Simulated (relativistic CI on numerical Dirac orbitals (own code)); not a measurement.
**Slater and spin-orbit integrals, Es79+**

These numbers are calculated, not measured: Dirac-Coulomb-Breit CI, orbitals from a KLI potential per configuration, a model potential for QED, unscaled Slater integrals (own radial code, finite nucleus).

Slater integrals F^k, G^k are unscaled and averaged over j, outside the closed core [Ne]; ζ comes from projecting the Hamiltonian with its Breit term on Σ l·s of the shell.

- 3s2.3p6.3d2: F^2(3d,3d) = 877390, F^4(3d,3d) = 567350, ζ(3d) = 947410 cm⁻¹; <r>(3d) = 0.1166, <r^2>(3d) = 0.01573 (bohr units).
- 3s2.3p5.3d3: ζ(3p) = 7.8358e+06, F^2(3d,3d) = 876740, F^4(3d,3d) = 566910, F^2(3p,3d) = 759010, G^1(3p,3d) = 800590, G^3(3p,3d) = 534820, ζ(3d) = 942660 cm⁻¹; <r>(3p) = 0.1281, <r^2>(3p) = 0.01919, <r>(3d) = 0.1167, <r^2>(3d) = 0.01575 (bohr units).
- 3s.3p6.3d3: F^2(3d,3d) = 876590, F^4(3d,3d) = 566810, G^2(3s,3d) = 657350, ζ(3d) = 946060 cm⁻¹; <r>(3s) = 0.1256, <r^2>(3s) = 0.01818, <r>(3d) = 0.1167, <r^2>(3d) = 0.01575 (bohr units).

Q: Give the Racah parameters of the d shell in 3s2.3p6.3d2.

A: B = F²/49 − 5F⁴/441 = 11473 cm⁻¹ and C = 35F⁴/441 = 45028 cm⁻¹.

Averages of the first 10 configurations, taken without configuration mixing, which lowers the lowest level and can move excited configurations by several eV; other configurations of the list can lie among them:

```
 Configuration  Parity  States  Average energy above the lowest level (eV)
   3s2.3p6.3d2    even      45                                       361.5
   3s2.3p5.3d3     odd     720                                      1443.1
    3s.3p6.3d3    even     240                                      2776.8
 3s2.3p6.3d.4s    even      20                                      4224.6
 3s2.3p6.3d.4p     odd      60                                      4741.2
 3s2.3p6.3d.4d    even     100                                      5178.4
3s2.3p5.3d2.4s     odd     540                                      5292.2
 3s2.3p6.3d.4f     odd     140                                      5408.4
3s2.3p5.3d2.4p    even    1620                                      5809.3
   3s2.3p6.4s2    even       1                                      8143.9
```

Cost: the run behind this took 1.4 s on one thread of Intel Xeon Platinum 8375C (Ice Lake). The host was shared with other jobs, which can slow a run.
